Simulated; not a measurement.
`C#C[SiH2]CC` + `CC(C)F` → `C#CC(C)(C)F` + `CC[SiH3]`  (formal exchange of groups at a C–Si bond)

Computed with an electronic-structure code on PBE0-D4/def2-TZVP structures; ΔE is electronic, products minus reactants. CCSD(T)/CBS is the MP2 limit (def2-TZVPP, def2-QZVPP) plus CCSD(T) − MP2 in def2-TZVPP, frozen cores. Functionals use def2-TZVPP. B3LYP here is the variant with VWN-RPA as its local correlation; programs differ in this. One conformer a species, not always the lowest.

`C#C[SiH2]CC`:

Cartesian coordinates in Å:
```
C -1.544 2.369 0.688
C -0.538 1.779 0.381
Si 0.965 0.851 -0.100
C 0.486 -0.827 -0.778
C -0.289 -1.689 0.213
H -2.430 2.895 0.962
H 1.702 1.650 -1.113
H 1.816 0.705 1.111
H 1.407 -1.331 -1.093
H -0.100 -0.665 -1.689
H 0.295 -1.883 1.116
H -1.215 -1.199 0.523
H -0.555 -2.656 -0.221
```

`CC(C)F`:

```xyz
11

C    -0.484   -0.439    1.110
C     0.168    0.530    0.156
C     0.275    0.016   -1.258
F     1.456    0.802    0.621
H    -0.490   -0.034    2.123
H    -1.516   -0.631    0.808
H     0.057   -1.388    1.116
H    -0.365    1.488    0.169
H     0.825   -0.928   -1.279
H     0.795    0.737   -1.890
H    -0.721   -0.154   -1.675
```

`C#CC(C)(C)F`:

```xyz
13

C    -0.588   -1.943   -1.477
C    -0.448   -1.080   -0.655
C    -0.251   -0.013    0.327
C     1.134   -0.093    0.942
C    -0.540    1.345   -0.284
F    -1.174   -0.207    1.361
H    -0.720   -2.713   -2.200
H     1.897    0.040    0.174
H     1.279   -1.064    1.415
H     1.243    0.692    1.692
H     0.149    1.544   -1.106
H    -0.420    2.117    0.478
H    -1.560    1.375   -0.667
```

`CC[SiH3]`:

```xyz
11

C    -0.115    1.361    0.391
C     0.156    0.270   -0.642
Si    0.006   -1.466    0.053
H    -0.020    2.359   -0.045
H     0.585    1.300    1.228
H    -1.123    1.278    0.804
H     1.160    0.383   -1.063
H    -0.537    0.361   -1.485
H    -1.365   -1.695    0.587
H     0.973   -1.664    1.168
H     0.280   -2.487   -0.995
```

**Question.** Is it downhill or uphill in electronic energy at CCSD(T)/CBS, and by how much? (Estimate.)

**Answer.** The calculation gave: Uphill: ΔE = +15.6 kcal/mol.

**Question.** What do these levels give: B3LYP-D4, ωB97X-V, PBE, HF/def2-TZVPP, SCS-MP2/def2-QZVPP, HF/CBS(def2)? (Estimate.)

**Answer.** The calculation gave: B3LYP-D4 15.2, ωB97X-V 14.5, PBE 14.6, HF/def2-TZVPP 16.5, SCS-MP2/def2-QZVPP 15.6, HF/CBS(def2) 16.6 kcal/mol.

Largest T1 diagnostic among the species: 0.011.

In def2-TZVPP, CCSD(T) changes the Hartree–Fock value by −1.5 kcal/mol (the triples alone add −0.3 kcal/mol) and MP2 changes it by −1.4 kcal/mol.

Wall times of runs on species here (11 to 13 atoms): PBE0-D4/def2-TZVPP single point (4 runs), 1.9 to 3.1 s each; B3LYP-D4/def2-TZVPP single point (4 runs), 3.2 to 5.5 s each; wB97X-V/def2-TZVPP single point (4 runs), 4.3 to 8.5 s each; MP2/def2-QZVPP single point (4 runs), 19 to 30 s each; CCSD(T)/def2-TZVPP single point (4 runs), 69 s to 3.2 min each; PBE0-D4/def2-TZVP vibrational analysis (3 runs), 1.7 to 2 min each. They ran on 2 to 4 threads of Arm Neoverse V2 or Intel Xeon 6975P-C (where recorded). Some hosts were shared, and the program was a development build.
